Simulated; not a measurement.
```yaml
crystal:
  periodic: [false, false, false]
  atoms:
    - {symbol: As, position_ang: [-2.533576, -0.104446, -0.289216]}
    - {symbol: As, position_ang: [0.883950, -1.766348, 0.013286]}
    - {symbol: As, position_ang: [-1.062251, 1.663941, -0.036116]}
    - {symbol: As, position_ang: [0.981130, 0.558491, 0.147056]}
    - {symbol: As, position_ang: [-1.385579, -2.127543, -0.260435]}
    - {symbol: Te, position_ang: [3.116336, 1.775906, 0.425425]}
basis:
  gaussian: {orbitals: def2-TZVPD}
total_charge: -1
magnetization: {spin_polarized: true, initial_magnetization: 2}
hamiltonian: {xc: pbe0, dispersion: d4}
scf: {omitted_lower_state_checks: [starts]}
output: {orbitals: {seedname: orbitals}}
```

```sh
$ dft run in.yaml --threads 4 --pin off --events-out ev --progress --plain --max-ram 4787MiB
```

Q: Does this run fit into the memory that it is given?

A: No. It has 329 basis functions, and the program plans for 6 GiB where 5 GiB are given.

Run time: the PBE0-D4/def2-TZVPD single point behind this (6 atoms in its input) lasted 3.8 s of wall time on 4 threads of Arm Neoverse V1. The host was shared, and the program was a development build.
